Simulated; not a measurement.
Task: The mean radii <r> (bohr) of the occupied orbitals of an atom or ion are listed with their occupations. Calculated with a radial shooting solver on a logarithmic mesh with Libxc functionals: scalar-relativistic Kohn-Sham, r2SCAN, spin-polarised, spherical densities, finite nucleus; meta-GGA in the generalised Kohn-Sham scheme; Fermi nuclear charge, rms radius of each element as measured or else 0.836 A^(1/3) + 0.57 fm.

orbital  occ.      <r>
1s down     1  0.01124
1s up       1  0.01124
2s up       1  0.04711
2s down     1  0.04711
2p up       3  0.04577
2p down     3  0.04577
3s up       1   0.1221
3s down     1   0.1221
3p up       3   0.1294
3p down     3   0.1294
3d up       5   0.1188
3d down     5   0.1187
4s up       1   0.2612
4s down     1   0.2613
4p up       3   0.2870
4p down     3   0.2870
4d up       5   0.2964
4d down     5   0.2964
4f up       7   0.2844
4f down     7   0.2844
5s up       1   0.5239
5s down     1   0.5219
5p up       3   0.5924
5p down     3   0.5906
5d up       5   0.6654
5d down     5   0.6650
6s up       1    1.024
6s down     1    1.035
5f up       6   0.7864
6p up       3    1.184
6p down     3    1.196

Name the element and its charge. Open shells, if any, are filled with parallel spins first.

Result: Z = 104, rutherfordium, charge +12: Rf12+ in [Rn] 5f6. The 1s radius gives Z: for a bare nucleus <r> = (2 gamma + 1)/(2Z) with gamma = sqrt(1 - (Z/c)^2), 0.01107 bohr for Z = 104, and screening makes it slightly larger (0.01124 here). The occupations add up to 92, and the charge is Z minus that.

Time and hardware: the run behind this took 0.26 s (wall time) on one thread (processor not recorded).
